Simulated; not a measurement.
Reactions of `C#CCCN`.

Calculated with an electronic-structure code (gas phase, PBE0-D4/def2-TZVP geometries, no zero-point term in ΔE). CBS: MP2 limit from def2 TZ/QZ plus the TZ coupled-cluster correction, frozen cores. This one scheme is used for every species, atoms too. DFT in def2-TZVPP. Open shells (•) are unrestricted, without spin–orbit coupling. Spin–orbit coupling would lower the free atoms: a little for C. Elements past krypton have def2 core potentials. Bonds to In, Se are less sure, by a few kJ/mol each and by 10 to 20 or more in all where they break to atoms, as the def2 sets lack core-valence functions. Scalar relativity is left out up to krypton. Each species was taken in one conformer, which may not be the lowest.

```csv
reaction,ωB97M-V (kcal/mol)
`C#CCCN` → `CC1CC1=N`,-3.7
`C#CCCN` → `C1=NCCC1`,-33.8
`C#CCCN` + `[OH][InH2]` → `NC[O][InH2]` + `C#CC`,4.7
`C#CCCN` + H₂S → `C#CCS` + CH₃NH₂,7.7
`C#CCCN` + H₂O → `NCCO` + acetylene,14.5
`C#CCCN` → `C=NC(=C)C`,-15.7
`C#CCCN` → 4 C• + 7 H• + N•,1168.1
`C#CCCN` + CH₃NH₂ → `CNCCN` + acetylene,9.0
`C#CCCN` + `[SiH3][SeH]` → `C#C[Se][SiH3]` + `CCN`,5.2
`C#CCCN` → `CCCC#N`,-40.2
```

Give the CCSD(T)/CBS values in the same order. (Best estimate.)

Computed: -0.4, -32.1, 5.5, 7.8, 15.7, -14.6, 1163.1, 9.0, 4.7, -39.5 kcal/mol.

Largest T1 diagnostic: 0.017, for `[OH][InH2]`.

Wall-clock times of runs on species here (3 to 15 atoms): PBE0-D4/def2-TZVPP single point (18 runs), 0.2 to 7.5 s each; PBE0-D4/def2-TZVP vibrational analysis (14 runs), 0.8 s to 4.9 min each. They ran on 2 to 4 threads of various AMD EPYC and Arm Neoverse processors (where recorded). Some hosts were shared, so the times are rough. The program was a development build.
